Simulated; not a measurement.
Computed order of ionisation of rhenium. At each step one electron was removed from each of the four highest sub-shells of the ion before, moves of one valence electron (up to charge 6) and the configuration listed by NIST were tried, and the lowest configuration was kept. All-electron calculation, scalar-relativistic Kohn-Sham, PBEsol, spin-polarised, spherical densities, finite nucleus; Fermi nuclear charge, rms radius of each element as measured or else 0.836 A^(1/3) + 0.57 fm. Program: a radial shooting solver on a logarithmic mesh with Libxc functionals. Open shells are filled with parallel spins first.

species  lowest configuration found                            NIST configuration  margin to the next tried (eV)  IE (eV)  NIST IE (eV)       kind
Re                [Xe] 4f14 5d5 6s2                                          same                          1.458    7.613         7.834       exp.
Re+               [Xe] 4f14 5d5 6s1                                          same                          3.016   17.251          16.6  semi-emp.
Re2+                  [Xe] 4f14 5d5                                          same                          2.158   28.421            27     theory
Re3+                  [Xe] 4f14 5d4                                          same                          4.499   40.578            39     theory
Re4+                  [Xe] 4f14 5d3                                          same                          7.090   53.658            52     theory
Re5+                  [Xe] 4f14 5d2                                          same                          9.871   67.496            67     theory
Re6+                  [Xe] 4f14 5d1                                          same                         12.789   81.954         82.71  semi-emp.
Re7+                      [Xe] 4f14                                          same                         48.249   147.72         144.4  semi-emp.
Re8+         [Kr] 4d10 4f14 5s2 5p5                                          same                          5.492   166.42           165     theory
Re9+         [Kr] 4d10 4f14 5s2 5p4                                          same                          8.839   185.29           187     theory
Re10+        [Kr] 4d10 4f14 5s2 5p3                                          same                         12.589   209.29           208     theory
Re11+        [Kr] 4d10 4f14 5s2 5p2                                          same                         11.741   229.38           236     theory
Re12+        [Kr] 4d10 4f14 5s2 5p1  [Kr] 4d10 4f13 5s2 5p2 lies 15.940 eV higher                         15.940   249.56           268     theory
Re13+            [Kr] 4d10 4f14 5s2                                          same                         20.604   295.54           291     theory

Reference values: NIST Atomic Spectra Database (exp. = measured, semi-emp. = semi-empirical, theory = theoretical value adopted there). Open shells are spherical and high-spin; term and fine-structure splittings are not resolved. Spin-orbit splitting is averaged out at the scalar-relativistic level.

Run times: 15 timed runs behind this took 0.22 to 2.9 s of wall time each (median 0.24 s), on one thread (processor not recorded).
